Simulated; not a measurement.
Harmonic frequencies (cm⁻¹) at PBE0-D4/def2-TZVP from the program: 162, 253, 299, 326, 362, 420, 477, 552, 582, 628, 658, 798, 846, 918, 951, 980, 988, 1084, 1198, 1243, 1339, 1399, 1410, 1472, 1485, 2245, 2274, 3028, 3100, 3120, 3131, 3218, 3852.

Each molecule was computed in one conformer, which needn't be the lowest.

Q: Which molecule is it?
A. `CC1(O)C[SiH2]1`
B. `CB[BH][AlH][NH2]`
C. `CC(C)[Si]O`
D. `CC(C)O[SiH]`

A: A.

Wall times of runs on species here: PBE0-D4/def2-TZVP vibrational analysis (4 runs), 2.1 to 3.2 min each. They ran on 4 threads of Arm Neoverse V1 or Arm Neoverse V2 (where recorded). Some shared hosts; development build.
